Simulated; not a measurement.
Someone proposes this structure and relaxes it. C2H8Cl2Si2 (intended: SMILES C[SiH2][Si](C)(Cl)Cl), positions of Si2 and C4 exchanged.

```xyz
14

C      1.8864     0.5264    -0.7252
Si    -1.9722     0.4649    -0.3560
Si    -0.8847    -0.2447     0.9843
C      1.0419    -0.9255     0.0875
Cl    -1.8491    -1.8710     1.8824
Cl    -0.4995     1.2258     2.4234
H      1.2326     0.9345    -1.5230
H      2.0795     1.3128     0.0331
H      2.8477     0.1941    -1.1677
H      0.7721    -1.9630    -0.9185
H      1.9072    -1.4704     1.1437
H     -1.4613     1.3298    -0.8267
H     -2.9334     0.7985     0.0860
H     -2.1671    -0.3121    -1.1233
```
Charge 0, spin multiplicity 1.

The numbers are results of B3LYP (VWN5)-D3(BJ)/def2-TZVP, restricted, not measurements.

After 12 energy evaluations the energy has fallen by 307.7 kcal/mol and it rearranges, SMILES CC[Si]([SiH3])(Cl)Cl. Against the start: Newly counted as bonds: C1–C4 (1.87 → 1.53 Å), C4–H10 (1.47 → 1.09 Å), C4–H11 (1.47 → 1.09 Å). The end point (C1): minimum.

Final geometry:
Bond lengths (Å): C1–C4 1.534, C1–H7 1.092, C1–H8 1.091, C1–H9 1.091, Si2–Si3 2.341, Si2–H12 1.483, Si2–H13 1.480, Si2–H14 1.483, Si3–C4 1.867, Si3–Cl5 2.074, Si3–Cl6 2.076, C4–H10 1.095, C4–H11 1.094; angles (°): C4–C1–H7 111.6, C4–C1–H8 111.2, C4–C1–H9 110.9, H7–C1–H8 107.6, H7–C1–H9 107.5, H8–C1–H9 107.8, Si3–Si2–H12 109.9, Si3–Si2–H13 109.2, Si3–Si2–H14 109.3, H12–Si2–H13 109.6, H12–Si2–H14 109.1, H13–Si2–H14 109.7, Si2–Si3–C4 115.8, Si2–Si3–Cl5 108.0, Si2–Si3–Cl6 107.7, C4–Si3–Cl5 108.4, C4–Si3–Cl6 108.5, Cl5–Si3–Cl6 108.2, C1–C4–Si3 113.9, C1–C4–H10 110.8, C1–C4–H11 110.9, Si3–C4–H10 107.0, Si3–C4–H11 107.5, H10–C4–H11 106.4.

Another start of this set ends 11.5 kcal/mol lower at this level (the intended structure, SMILES C[SiH2][Si](C)(Cl)Cl; C1). Bonds are judged by distance (1.2 times the sum of covalent radii, 1.32 for bridging hydrogen, 1.5 where pieces are held stiffly; atoms across a flat four-ring of two O, N, S or halogen bridges, and doubly bridged s-block atoms, are not joined).
